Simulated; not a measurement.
Relaxation of [GeHCl3]+ (multiplicity 2). Method: PBE/def2-TZVP, unrestricted as run.

Input:
```yaml
crystal:
  periodic: [false, false, false]
  atoms:
    - { symbol: Ge, position_ang: [-0.0018, -0.0193, 0.0985] }
    - { symbol: Cl, position_ang: [-0.1934, 1.9591, -0.5515] }
    - { symbol: Cl, position_ang: [1.8706, -0.8011, -0.4702] }
    - { symbol: Cl, position_ang: [-1.5575, -1.1285, -0.7273] }
    - { symbol: H, position_ang: [-0.1179, -0.0102, 1.6505] }
basis:
  gaussian: { orbitals: def2-TZVP }
hamiltonian:
  xc: pbe
total_charge: 1
magnetization:
  spin_polarized: true
  initial_magnetization: 1
relax:
  f_tol: 0.004
  max_steps: 150
  escape_saddle: false
```

Output:

```
[...]
integrals: 0.11 GiB planned
1170 factors; their error is unknown
mean field: 0.76 GiB planned
mean field evaluation 1: about -94069.8878 eV, gradient 2.7e1 eV
mean field evaluation 2: about -94067.0125 eV, gradient 3.8e1 eV
mean field evaluation 4: about -94070.7680 eV, gradient 1.4e1 eV
mean field evaluation 8: about -94072.1304 eV, gradient 5.1e0 eV
mean field evaluation 16: about -94072.3573 eV, gradient 1.4e-1 eV
mean field evaluation 32: about -94072.3422 eV, gradient 2.8e-6 eV
mean field evaluation 64: about -94072.2600 eV, gradient 3.1e0 eV
mean field -94072.34218474 eV, -3457.0948107655 hartree, gradient 2.8e-6 eV, S^2 0.752091; 10 other end points of the search recorded, 0 dependent functions left out
the calculation of the forces begins
reference -94072.34221841 eV, -3457.0948120027 hartree; 42, 41 occupied and 123, 124 virtual orbitals, 1170 factors
relax step   1: F+E_penalty+E_count = -94072.34218474 eV  Δ(F+E_penalty+E_count) = +0.000e0 eV  max|allowed force component| = 1.144e0 eV/Å  Δτ_max = 0.0000 Å  (397 SCF iters, accepted)
these checks for a lower state are left out or cut short: starts, cluster_reference, orbital_swaps, neighbouring_geometries, increment
integrals: 0.11 GiB planned
1170 factors; their error is unknown
mean field: 0.76 GiB planned
mean field evaluation 96: about -94072.4486 eV, gradient 8.9e-3 eV
mean field -94072.44859491 eV, -3457.0987212672 hartree, gradient 9.3e-6 eV, S^2 0.751874; 1 other end points of the search recorded, 0 dependent functions left out
the calculation of the forces begins
reference -94072.44862920 eV, -3457.0987225271 hartree; 42, 41 occupied and 123, 124 virtual orbitals, 1170 factors
relax step   2: F+E_penalty+E_count = -94072.44859491 eV  Δ(F+E_penalty+E_count) = -1.064e-1 eV  max|allowed force component| = 9.075e-1 eV/Å  Δτ_max = 0.0718 Å  (159 SCF iters, accepted)
these checks for a lower state are left out or cut short: starts, cluster_reference, orbital_swaps, neighbouring_geometries, increment
integrals: 0.11 GiB planned
1170 factors; their error is unknown
mean field: 0.76 GiB planned
mean field evaluation 128: about -94072.5336 eV, gradient 2.6e-5 eV
mean field -94072.53357900 eV, -3457.1018443748 hartree, gradient 4.2e-6 eV, S^2 0.752092; 1 other end points of the search recorded, 0 dependent functions left out
the calculation of the forces begins
reference -94072.53361366 eV, -3457.1018456484 hartree; 42, 41 occupied and 123, 124 virtual orbitals, 1170 factors
relax step   3: F+E_penalty+E_count = -94072.53357900 eV  Δ(F+E_penalty+E_count) = -8.498e-2 eV  max|allowed force component| = 4.207e-1 eV/Å  Δτ_max = 0.1079 Å  (79 SCF iters, accepted)
these checks for a lower state are left out or cut short: starts, cluster_reference, orbital_swaps, neighbouring_geometries, increment
integrals: 0.11 GiB planned
1170 factors; their error is unknown
mean field: 0.76 GiB planned
mean field -94072.54629855 eV, -3457.1023118097 hartree, gradient 7.0e-6 eV, S^2 0.752084; 0 other end points of the search recorded, 0 dependent functions left out
the calculation of the forces begins
reference -94072.54633320 eV, -3457.1023130830 hartree; 42, 41 occupied and 123, 124 virtual orbitals, 1170 factors
relax step   4: F+E_penalty+E_count = -94072.54629855 eV  Δ(F+E_penalty+E_count) = -1.272e-2 eV  max|allowed force component| = 1.375e-1 eV/Å  Δτ_max = 0.0312 Å  (50 SCF iters, accepted)
these checks for a lower state are left out or cut short: starts, cluster_reference, orbital_swaps, neighbouring_geometries, increment
integrals: 0.11 GiB planned
1170 factors; their error is unknown
mean field: 0.76 GiB planned
mean field evaluation 160: about -94072.5476 eV, gradient 2.1e-4 eV
mean field -94072.54763120 eV, -3457.1023607835 hartree, gradient 5.5e-6 eV, S^2 0.752070; 0 other end points of the search recorded, 0 dependent functions left out
the calculation of the forces begins
reference -94072.54766574 eV, -3457.1023620528 hartree; 42, 41 occupied and 123, 124 virtual orbitals, 1170 factors
relax step   5: F+E_penalty+E_count = -94072.54763120 eV  Δ(F+E_penalty+E_count) = -1.333e-3 eV  max|allowed force component| = 1.062e-1 eV/Å  Δτ_max = 0.0107 Å  (50 SCF iters, accepted)
these checks for a lower state are left out or cut short: starts, cluster_reference, orbital_swaps, neighbouring_geometries, increment
integrals: 0.11 GiB planned
1170 factors; their error is unknown
mean field: 0.76 GiB planned
mean field -94072.54794329 eV, -3457.1023722526 hartree, gradient 5.8e-6 eV, S^2 0.752074; 0 other end points of the search recorded, 0 dependent functions left out
the calculation of the forces begins
reference -94072.54797786 eV, -3457.1023735232 hartree; 42, 41 occupied and 123, 124 virtual orbitals, 1170 factors
relax step   6: F+E_penalty+E_count = -94072.54794329 eV  Δ(F+E_penalty+E_count) = -3.121e-4 eV  max|allowed force component| = 1.542e-2 eV/Å  Δτ_max = 0.0065 Å  (52 SCF iters, accepted)
these checks for a lower state are left out or cut short: starts, cluster_reference, orbital_swaps, neighbouring_geometries, increment
integrals: 0.11 GiB planned
1170 factors; their error is unknown
mean field: 0.76 GiB planned
mean field evaluation 192: about -94072.5480 eV, gradient 3.2e-6 eV
mean field -94072.54795537 eV, -3457.1023726967 hartree, gradient 3.2e-6 eV, S^2 0.752074; 0 other end points of the search recorded, 0 dependent functions left out
the calculation of the forces begins
reference -94072.54798994 eV, -3457.1023739672 hartree; 42, 41 occupied and 123, 124 virtual orbitals, 1170 factors
relax step   7: F+E_penalty+E_count = -94072.54795537 eV  Δ(F+E_penalty+E_count) = -1.208e-5 eV  max|allowed force component| = 6.974e-4 eV/Å  Δτ_max = 0.0023 Å  (50 SCF iters, accepted)
integrals: 0.11 GiB planned
1170 factors; their error is unknown
mean field: 0.76 GiB planned
mean field evaluation 224: about -94072.4708 eV, gradient 8.0e-1 eV
mean field evaluation 256: about -94072.4317 eV, gradient 3.3e0 eV
mean field -94072.54795537 eV, -3457.1023726967 hartree, gradient 3.2e-6 eV, S^2 0.752074; 11 other end points of the search recorded, 0 dependent functions left out
the calculation of the forces begins
reference -94072.54798994 eV, -3457.1023739672 hartree; 42, 41 occupied and 123, 124 virtual orbitals, 1170 factors
Total energy: -94072.54798994 eV, -3457.1023739672 hartree
Atom 0 at    -0.016205    -0.006866     0.236966 Å, force     0.000107    -0.000080     0.000516 eV/Å
Atom 1 at    -0.163516     1.965423    -0.646232 Å, force     0.000084    -0.000206    -0.000697 eV/Å
Atom 2 at     1.844433    -0.781724    -0.552863 Å, force    -0.000158     0.000444     0.000012 eV/Å
Atom 3 at    -1.538825    -1.142376    -0.802002 Å, force    -0.000204     0.000254    -0.000294 eV/Å
Atom 4 at    -0.125886    -0.034457     1.764131 Å, force     0.000171    -0.000413     0.000463 eV/Å
Dipole moment:    -0.018342    -0.003392     0.250467 e Å
```

Vibrations at the relaxed geometry, end of the output:

```
the calculation of the forces begins
reference -94072.54792686 eV, -3457.1023716491 hartree; 42, 41 occupied and 123, 124 virtual orbitals, 1170 factors
WARN: phonons: modes at or below zero, which the zero-point energy, F, S and C_V leave out: 2, the lowest at -21.62 cm⁻¹ …
Total energy: -94072.54798108 eV, -3457.1023736415 hartree
Atom 0 at    -0.016205    -0.006866     0.236966 Å, force     0.000140     0.000488     0.000298 eV/Å
Atom 1 at    -0.163516     1.965423    -0.646232 Å, force     0.000015    -0.000162    -0.000474 eV/Å
Atom 2 at     1.844433    -0.781725    -0.552863 Å, force    -0.000306     0.000115     0.000021 eV/Å
Atom 3 at    -1.538825    -1.142376    -0.802002 Å, force    -0.000028    -0.000005    -0.000311 eV/Å
Atom 4 at    -0.125886    -0.034457     1.764131 Å, force     0.000179    -0.000437     0.000466 eV/Å
Dipole moment:    -0.018343    -0.003403     0.250466 e Å
Vibrations: -21.62 -13.33 150.53 340.61 341.52 394.96 606.86 607.80 2156.72 cm⁻¹, zero-point energy 0.285102 eV
```

Outcome: the intended bonds are there, in a shape that is four-coordinate with largest angles of 115° and 115°; not proven a minimum (small imaginary modes left: 22i, 13i cm⁻¹). No other multiplicity that converged ends lower. <S²> = 0.75. Bonds are judged by distance (1.2 times the sum of covalent radii, 1.32 for bridging hydrogen, 1.5 where pieces are held stiffly; atoms across a flat four-ring of two O, N, S or halogen bridges, and doubly bridged s-block atoms, are not joined).
